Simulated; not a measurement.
Reactions of CH9GeNSi, SMILES `N[CH2][GeH2][SiH3]`.

Program: an electronic-structure code. Geometries: PBE0-D4/def2-TZVP. ΔE: electronic, gas phase. CCSD(T)/CBS is the MP2 limit (def2-TZVPP, def2-QZVPP) plus CCSD(T) − MP2 in def2-TZVPP, frozen cores. This one scheme is used for every species. Elements past krypton have def2 core potentials. For Br, Ge, Sn outer-core shells are correlated without core-valence functions, which leaves a few kJ/mol of doubt a bond. Scalar relativity is left out up to krypton. One conformer a species, not always the lowest.

(1) Order these by ΔE at CCSD(T)/CBS, lowest first. (An estimate is asked.)
A. `N[CH2][GeH2][SiH3]` + `C[SiH2]CC=S` → `[SiH3][SiH2]CC=S` + `[CH3][GeH2][CH2]N`
B. `N[CH2][GeH2][SiH3]` + `[SiH3][SiH2][GeH3]` → `[SiH3][GeH2][SiH2][SiH2][GeH3]` + CH₃NH₂
C. `N[CH2][GeH2][SiH3]` + `N[SiH](O)[SnH3]` → `N[CH2][GeH2][OH]` + `N[SiH]([SiH3])[SnH3]`
D. `N[CH2][GeH2][SiH3]` + `O[SiH](O)Br` → `[OH][GeH2][SiH3]` + `NC[SiH](O)Br`
E. `N[CH2][GeH2][SiH3]` + `[NH2][Ge][OH]` → `[NH2][Ge][O][SiH3]` + `N[CH2][GeH3]`
F. `N[CH2][GeH2][SiH3]` + `O[SiH](O)F` → `NCO[SiH](O)F` + `[SiH3][GeH3]`

Largest T1 diagnostic: 0.016, for `[SiH3][SiH2]CC=S`.

## Answers

(1) E (-20.7 kcal/mol), B (-12.9 kcal/mol), A (+6.8 kcal/mol), F (+9.4 kcal/mol), D (+19.7 kcal/mol), C (+21.8 kcal/mol).

Wall-clock times of runs on species here: PBE0-D4/def2-TZVP vibrational analysis (12 runs), 25 s to 3.1 min each. They ran on 2 to 4 threads of various Arm Neoverse and Intel Xeon processors (where recorded). Some shared hosts; development build.
